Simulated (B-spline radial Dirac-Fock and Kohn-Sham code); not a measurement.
# X-ray lines that fill the M5 vacancy in Cm⁺

System: the Cm⁺ ion in the configuration [Rn] 5f7 7s1 7p1 (not the ground configuration).

Input file task.json (cfg lists n, l and occupation; rrms is the nuclear radius in fm):

```json
{"items": [{
  "Z": 96,
  "q": 1,
  "cfg": [[1, 0, 2], [2, 0, 2], [2, 1, 6], [3, 0, 2], [3, 1, 6], [3, 2, 10], [4, 0, 2], [4, 1, 6], [4, 2, 10], [4, 3, 14], [5, 0, 2], [5, 1, 6], [5, 2, 10], [5, 3, 7], [6, 0, 2], [6, 1, 6], [7, 0, 1], [7, 1, 1]],
  "A": 247,
  "rrms": 5.8153,
  "do": ["binding", "quiet", "decay"],
  "holes": ["K", "L1", "L2", "L3", "M1", "M2", "M3", "M4", "M5", "N1", "N2", "N3", "N4", "N5", "N6", "N7"]
}]}
```

Command: `python xray_run.py task.json out`

The computed values come from a radial finite-basis atomic code: a relativistic independent-particle model: LDA orbitals of the hole state, radiative multipoles to third order, Auger rates from the Coulomb interaction with a continuum orbital, Dirac-Fock energies.

| line | multipole | energy (eV) | rate (s⁻¹) | share (%) |
| --- | --- | --- | --- | --- |
| M5-N3 | E1 | 2798.6 | 8.78e+12 | 2.61 |
| M5-N6 | E1 | 3523.8 | 1.50e+13 | 4.46 |
| M5-N7 | E1 | 3537.7 | 2.95e+14 | 87.5 |
| M5-O3 | E1 | 3770.0 | 2.11e+12 | 0.627 |
| M5-P3 | E1 | 3994.2 | 3.48e+11 | 0.103 |
| M5-O6 | E1 | 4010.4 | 7.76e+11 | 0.230 |
| M5-O7 | E1 | 4011.8 | 1.51e+13 | 4.47 |

The listed lines hold 100.0 % of the radiative rate. The radiative width is 0.222 eV in the length form and 0.223 eV in the velocity form; the two differ because the transition energies are not eigenvalue differences of the potential that gave the orbitals.
